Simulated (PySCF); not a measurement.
C$_{3}$H$_{2}$F$_{4}$, charge -1, doublet, at the geometry of the source list (a state made from the parent by changing its charge; the spin is typed, not shown lowest) (in this run its highest filled SCF level lies above zero, so its values depend strongly on the basis, on diffuse functions most of all); PBE0/6-31G, IEF-PCM(n-hexane) run with PySCF.

Input for PySCF:
```python
from pyscf import gto, scf, dft, solvent

mol = gto.Mole()
mol.atom = '''
    C     1.359200   -0.363800   -0.281600
    C     0.372700    0.313200    0.271200
    F     0.585100    1.324900    1.126400
    C    -1.103500    0.066900    0.037000
    F    -1.746400   -0.264300    1.162700
    F    -1.722500    1.141400   -0.465400
    F    -1.290900   -0.934600   -0.830600
    H     1.165400   -1.169200   -0.964200
    H     2.381000   -0.114500   -0.055500
'''
mol.basis = '6-31g'
mol.charge = -1
mol.spin = 1
mol.verbose = 4
mol.build()

mf = dft.UKS(mol)
mf.xc = 'pbe0'
mf = mf.PCM()
mf.with_solvent.method = 'IEF-PCM'
mf.with_solvent.eps = 1.8819
mf.kernel()
```

What the program printed (banner, timings and long lists left out):

```
PySCF version 2.14.0

[INPUT] verbose = 4
[INPUT] num. atoms = 9
[INPUT] num. electrons = 57
[INPUT] charge = -1
[INPUT] spin (= nelec alpha-beta = 2S) = 1
[INPUT] symmetry False subgroup None
[INPUT] Mole.unit = angstrom
[INPUT] Symbol           X                Y                Z      unit          X                Y                Z       unit  Magmom
[INPUT]  1 C      1.359200000000  -0.363800000000  -0.281600000000 AA    2.568515748509  -0.687482364117  -0.532146876678 Bohr   0.0
[INPUT]  2 C      0.372700000000   0.313200000000   0.271200000000 AA    0.704300926625   0.591862222214   0.512493724982 Bohr   0.0
[INPUT]  3 F      0.585100000000   1.324900000000   1.126400000000 AA    1.105678755483   2.503698142436   2.128587506710 Bohr   0.0
[INPUT]  4 C     -1.103500000000   0.066900000000   0.037000000000 AA   -2.085312778458   0.126422677733   0.069919866609 Bohr   0.0
[INPUT]  5 F     -1.746400000000  -0.264300000000   1.162700000000 AA   -3.300217703940  -0.499454614723   2.197184565032 Bohr   0.0
[INPUT]  6 F     -1.722500000000   1.141400000000  -0.465400000000 AA   -3.255053249563   2.156933398579  -0.879478538373 Bohr   0.0
[INPUT]  7 F     -1.290900000000  -0.934600000000  -0.830600000000 AA   -2.439447454201  -1.766138036019  -1.569606519064 Bohr   0.0
[INPUT]  8 H      1.165400000000  -1.169200000000  -0.964200000000 AA    2.202286825568  -2.209467784841  -1.822073929306 Bohr   0.0
[INPUT]  9 H      2.381000000000  -0.114500000000  -0.055500000000 AA    4.499437902589  -0.216373641263  -0.104879799913 Bohr   0.0

nuclear repulsion = 332.389614449471
number of shells = 39
number of NR pGTOs = 162
number of NR cGTOs = 67
basis = 6-31g
ecp = {}

******** <class 'pyscf.solvent._attach_solvent.PCMUKS'> ********
method = PCMUKS
initial guess = minao
damping factor = 0
level_shift factor = 0
DIIS = <class 'pyscf.scf.diis.CDIIS'>
diis_start_cycle = 1
diis_space = 8
diis_damp = 0
SCF conv_tol = 1e-09
SCF conv_tol_grad = None
SCF max_cycles = 50
direct_scf = True
direct_scf_tol = 1e-13
number electrons alpha = 29  beta = 28
XC library pyscf.dft.libxc version 7.1.2
    S. Lehtola, C. Steigemann, M. J. T. Oliveira, and M. A. L. Marques,  SoftwareX 7, 1–5 (2018)
XC functionals = pbe0
    C. Adamo and V. Barone,  J. Chem. Phys. 110, 6158 (1999)
    M. Ernzerhof and G. E. Scuseria,  J. Chem. Phys. 110, 5029 (1999)
radial grids:
    Treutler-Ahlrichs [JCP 102, 346 (1995); DOI:10.1063/1.469408] (M4) radial grids

becke partition: Becke, JCP 88, 2547 (1988); DOI:10.1063/1.454033
pruning grids: <function nwchem_prune>
grids dens level: 3
symmetrized grids: False
atomic radii adjust function: <function treutler_atomic_radii_adjust>
small_rho_cutoff = 0
******** <class 'pyscf.solvent.pcm.PCM'> (In testing) ********

WARN: PCM is an experimental feature. It is still in testing.
Features and APIs may be changed in the future.

lebedev_order = 29 (302 grids per sphere)
eps = 1.8819
frozen = False
Set gradient conv threshold to 3.16228e-05
tot grids = 119024
PCM E_diel = -0.000330563408182053
Solvent Energy = -0.000330563408182053
init E= -515.346120751956

PCM E_diel = -0.0431602849101801
Solvent Energy = -0.0431602849101801
cycle= 1 E= -513.979665113598  delta_E= 1.37  |g|= 0.727  |ddm|= 2.33
PCM E_diel = -0.0425308785413723
Solvent Energy = -0.0425308785413723
cycle= 2 E= -513.824926082293  delta_E= 0.155  |g|= 0.984  |ddm|= 1.54
PCM E_diel = -0.0417917696495027
Solvent Energy = -0.0417917696495027
cycle= 3 E= -514.195658724957  delta_E= -0.371  |g|= 0.0468  |ddm|= 0.908
PCM E_diel = -0.0420279050278797
Solvent Energy = -0.0420279050278797
cycle= 4 E= -514.196634128574  delta_E= -0.000975  |g|= 0.0206  |ddm|= 0.0704
PCM E_diel = -0.0419339315481074
Solvent Energy = -0.0419339315481074
cycle= 5 E= -514.19682202984  delta_E= -0.000188  |g|= 0.00802  |ddm|= 0.0265
PCM E_diel = -0.0419450799281833
Solvent Energy = -0.0419450799281833
cycle= 6 E= -514.196849971317  delta_E= -2.79e-05  |g|= 0.00119  |ddm|= 0.00954
PCM E_diel = -0.0419482906762594
Solvent Energy = -0.0419482906762594
cycle= 7 E= -514.196852131371  delta_E= -2.16e-06  |g|= 0.000869  |ddm|= 0.00419
PCM E_diel = -0.0419455798824259
Solvent Energy = -0.0419455798824259
cycle= 8 E= -514.196852515771  delta_E= -3.84e-07  |g|= 0.000216  |ddm|= 0.00112
PCM E_diel = -0.0419457648883293
Solvent Energy = -0.0419457648883293
cycle= 9 E= -514.196852553986  delta_E= -3.82e-08  |g|= 5.42e-05  |ddm|= 0.000479
PCM E_diel = -0.0419456251507535
Solvent Energy = -0.0419456251507535
cycle= 10 E= -514.19685255533  delta_E= -1.34e-09  |g|= 4.05e-05  |ddm|= 0.000105
PCM E_diel = -0.0419456590658727
Solvent Energy = -0.0419456590658727
cycle= 11 E= -514.196852556057  delta_E= -7.27e-10  |g|= 8.3e-06  |ddm|= 5.01e-05
PCM E_diel = -0.0419456396001152
Solvent Energy = -0.0419456396001152
Extra cycle  E= -514.196852556083  delta_E= -2.59e-11  |g|= 8.74e-06  |ddm|= 2.4e-05
converged SCF energy = -514.196852556083  <S^2> = 0.75215596  2S+1 = 2.0021548
```
